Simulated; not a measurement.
Results of a calculation; reference values are marked as such.
The astatine ion At61+, configuration [Ar] 3d6. Code: a radial shooting solver on a logarithmic mesh with Libxc functionals. Model: Dirac Kohn-Sham, relativistic LDA (MacDonald-Vosko exchange, VWN5 correlation), spin-unpolarised, spherical densities, finite nucleus; open shells fill j = l - 1/2 first; Fermi nuclear charge, rms radius 5.5391 fm.

Unscreened Slater integrals over Kohn-Sham orbitals (eV). Large and small components are both included.

\begin{tabular}{lr}
integral & value \\ \hline
F0(3d5/2,3d5/2) & 168.83 \\
F2(3d5/2,3d5/2) & 87.336 \\
F4(3d5/2,3d5/2) & 56.510 \\
F0(3d5/2,3d3/2) & 171.40 \\
F2(3d5/2,3d3/2) & 88.092 \\
G2(3d5/2,3d3/2) & 85.786 \\
G4(3d5/2,3d3/2) & 55.472 \\
F0(3d5/2,3p3/2) & 155.98 \\
F2(3d5/2,3p3/2) & 74.321 \\
G1(3d5/2,3p3/2) & 77.200 \\
G3(3d5/2,3p3/2) & 52.132 \\
F0(3d5/2,3p1/2) & 164.40 \\
G3(3d5/2,3p1/2) & 58.538 \\
F0(3d3/2,3d3/2) & 174.14 \\
F2(3d3/2,3d3/2) & 89.055 \\
F0(3d3/2,3p3/2) & 157.97 \\
F2(3d3/2,3p3/2) & 73.949 \\
G1(3d3/2,3p3/2) & 75.187 \\
G3(3d3/2,3p3/2) & 50.745 \\
F0(3d3/2,3p1/2) & 166.78 \\
G1(3d3/2,3p1/2) & 89.823 \\
F0(3p3/2,3p3/2) & 148.64 \\
F2(3p3/2,3p3/2) & 73.742 \\
F0(3p3/2,3p1/2) & 155.37 \\
G2(3p3/2,3p1/2) & 73.460 \\
F0(3p1/2,3p1/2) & 163.60 \\
\end{tabular}

Timing: the run behind this took 0.04 s of wall time on one thread (processor not recorded).
